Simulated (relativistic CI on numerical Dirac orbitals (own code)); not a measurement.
At66+: computed level list

These numbers are calculated, not measured: Dirac-Coulomb-Breit CI, KLI orbitals optimised for each configuration, model QED, unscaled Slater integrals (own radial code, finite nucleus).

Configuration list (outside the closed core [Ne]): 3s²3p⁶3d, 3s²3p⁵3d², 3s3p⁶3d², 3s²3p⁶4s, 3s²3p⁶4p, 3s²3p⁶4d, 3s²3p⁵3d4s, 3s²3p⁶4f, 3s²3p⁵3d4p, 3p⁶3d³, 3p⁵3d⁴, 3p⁵3d³4s. Double excitations out of closed p, d and f shells are left out; levels of such configurations are missing from the list, as are those of other unlisted configurations, and high levels can miss mixing partners. These lack a partner that the ground configuration has and come out too high: 3s²3p⁵3d4p.

The lowest level is 3s²3p⁶3d ²D3/2, with 100 % of that term; Hund's rules for 3s²3p⁶3d give ²D with J = 3/2, in agreement.

```tsv
No.	Configuration	Term	J	E (eV)	%	Lifetime (s)
1	3s²3p⁶3d	²D	3/2	0.000	100	
2	3s²3p⁶3d	²D	5/2	147.822	100	5.57e-08
3	3p⁵3d²(3F)	⁴D°	3/2	304.179	36	2.22e-10
4	3p⁵3d²(3F)	⁴D°	1/2	308.368	79	4.12e-11
5	3p⁵3d²(3F)	⁴F°	5/2	312.728	32	7.76e-11
6	3p⁵3d²(3F)	²G°	7/2	314.801	36	3.52e-07
7	3p⁵3d²(1S)	²P°	3/2	344.140	34	2.14e-10
8	3p⁵3d²(3F)	⁴D°	5/2	444.503	49	4.11e-09
9	3p⁵3d²(3F)	⁴G°	9/2	449.289	70	4.33e-08
10	3p⁵3d²(3F)	⁴F°	7/2	453.766	48	6.11e-11
11	3p⁵3d²(3F)	⁴D°	3/2	458.927	48	2.38e-11
12	3p⁵3d²(3P)	⁴P°	5/2	460.927	41	6.89e-11
13	3p⁵3d²(1G)	²H°	11/2	462.322	73	9.23e-05
14	3p⁵3d²(3F)	²G°	7/2	464.280	42	3.58e-10
15	3p⁵3d²(3P)	²S°	1/2	472.843	35	1.03e-09
16	3p⁵3d²(1G)	²F°	7/2	477.893	37	1.97e-10
17	3p⁵3d²(3P)	⁴D°	5/2	480.081	49	1.40e-10
18	3p⁵3d²(1G)	²G°	9/2	483.715	63	1.33e-06
19	3p⁵3d²(3P)	⁴S°	3/2	484.595	37	1.90e-10
20	3p⁵3d²(3F)	²D°	3/2	506.988	45	5.74e-13
21	3p⁵3d²(1G)	²F°	5/2	514.825	81	4.61e-13
22	3p⁵3d²(3P)	²P°	1/2	522.229	74	4.27e-13
23	3p⁵3d²(3F)	⁴G°	11/2	596.465	73	3.11e-08
24	3p⁵3d²(1D)	²D°	5/2	606.524	52	2.26e-10
25	3p⁵3d²(3F)	⁴F°	9/2	609.433	50	2.77e-08
26	3p⁵3d²(1D)	²F°	7/2	613.833	51	4.80e-12
27	3p⁵3d²(1D)	²P°	1/2	622.782	59	1.45e-10
28	3p⁵3d²(3F)	²F°	7/2	640.679	45	1.42e-12
29	3p⁵3d²(1S)	²P°	3/2	651.581	52	1.43e-11
30	3p⁵3d²(3F)	²D°	5/2	663.885	57	4.06e-13
```

Energies count from the lowest computed level; ° marks odd parity; lifetimes are radiative, by E1, M1, E2, M2, E3 decay to levels of this space only. Percentages are summed over parent terms; the parents shown are those of the largest component, closed shells are left out there.

The mean weight of the leading LS term, summed over parents, in these 30 levels is 55 %, and that of the leading jj configuration (from the same eigenvectors) 99 %, so jj coupling describes them better and the LS labels are nominal.

At this charge energies of transitions that change n are usually good to better than 1 %, and those within a shell (Δn = 0) to a few per cent.

LS names give the leading component of a level, which can be under half, so a name can repeat, a term be missing and a line seem to break the LS rules.

The run behind this took 0.81 s of wall time on one thread of Arm Neoverse N1. The host was shared, so the time is rough.
